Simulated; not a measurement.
Question: Neutral seaborgium, 106 electrons, occupied as [Rn] 5f14 6d4 7s2 (the NIST ground configuration). Method: scalar-relativistic Kohn-Sham, Wu-Cohen GGA, spin-polarised, spherical densities, point nucleus; open shells are filled with parallel spins first (spin-orbit coupling, left out, can overturn this in heavy ions); computed with a radial shooting solver on a logarithmic mesh with Libxc functionals. Some entries of the table are withheld. Estimate them.

orbital  occ.  eigenvalue (Ry)  <1/r> (bohr^-1)  <r^2> (bohr^2)
1s down     1        -12239.10            165.8       0.0001686
1s up       1        -12239.10            165.8       0.0001686
2s up       1        -2426.055            39.03        0.002473
2s down     1        -2426.049            39.03        0.002473
2p up       3        -1881.459            29.09        0.002455
2p down     3        -1881.454            29.09        0.002455
3s up       1        -639.2604            14.05         0.01600
3s down     1        -639.2589            14.05         0.01600
3p up       3        -492.9109            11.35         0.01854
3p down     3        -492.9094            11.35         0.01854
3d up       5        -395.3104            10.31         0.01569
3d down     5        -395.3071            10.31         0.01569
4s up       1        -176.3300            6.146         0.07191
4s down     1        -176.3258            6.146         0.07191
4p up       3        -128.9572            5.114         0.08876
4p down     3        -128.9534            5.114         0.08876
4d up       5        -91.76857            4.596         0.09572
4d down     5        -91.76403            4.596         0.09572
4f up       7        -55.65648            4.249         0.08822
4f down     7        -55.65229            4.249         0.08822
5s up       1        -42.76571            2.879          0.2846
5s down     1        -42.75573            2.879          0.2846
5p up       3        -27.30820            2.390          0.3767
5p down     3        -27.29945            2.390          0.3767
5d up       5        -14.17060            2.023          0.4967
5d down     5        -14.16145            2.023          0.4963
6s up       1         -6.70938            1.247           1.301
6s down     1         -6.65457            1.253           1.289
6p up       3         -2.99040           0.9438           2.135
6p down     3         -2.88212           0.9536           2.099
5f up       7         -2.16514            1.516             (1)
5f down     7         -2.13653            1.524             (2)
7s up       1         -0.55532              (3)           9.694
7s down     1         -0.42191              (4)           10.74
6d up       4         -0.32138           0.5581           6.452
6d down     0         -0.17385           0.5419           7.451

Answer: 
(1) 5f up <r^2> (bohr^2): 0.8925
(2) 5f down <r^2> (bohr^2): 0.8769
(3) 7s up <1/r> (bohr^-1): 0.4301
(4) 7s down <1/r> (bohr^-1): 0.4113

Run time: the run behind this took 0.56 s of wall time on one thread (processor not recorded).
